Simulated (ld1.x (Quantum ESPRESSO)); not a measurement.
## Pseudopotential generation for palladium (Pd): RRKJ, LDA (PZ), scalar-relativistic.

```json
{"Element": "Pd", "Generator": "ld1.x (Quantum ESPRESSO) 7.5", "Type": "norm-conserving RRKJ (Kleinman–Bylander form)", "Functional": "LDA (PZ)", "Relativity": "scalar-relativistic", "Frozen core": "[Ar] 3d10 4s2", "Valence charge": "16", "Reference configuration": "4p6 4d9 5s1 5p0", "Partial waves": "5s (bound): rc 2.70 bohr; 4d (bound): rc 1.80 bohr; 4p (bound): rc 1.10 bohr", "Local potential": "the p channel", "Core correction": "Bessel-smoothed model core, default radius (core density twice the valence density)"}
```

All-electron outer shells of the reference configuration (LDA (PZ), scalar-relativistic, ld1.x):

```
shell  level (eV)  outermost node (bohr)  outermost maximum (bohr)
   3d     -329.47                      –                      0.28
   4s      -88.76                   0.45                      0.85
   4p      -54.58                   0.46                      0.91
   4d       -6.90                   0.45                      1.09
   5s       -4.66                   1.15                      2.54
   5p       -0.91                   1.30                      3.70
```

Q: Is a potential produced?

A: No. ld1.x (Quantum ESPRESSO) 7.5 stopped with "compute_phi: phi has nodes before r_c": the RRKJ expansion in Bessel functions gave a pseudo-wave with a node inside its radius. Before that it printed "This function has    1 nodes for 0 < r <    2.708".

Timing: the calculation behind this lasted 0.08 s of wall time on one thread (processor not recorded).
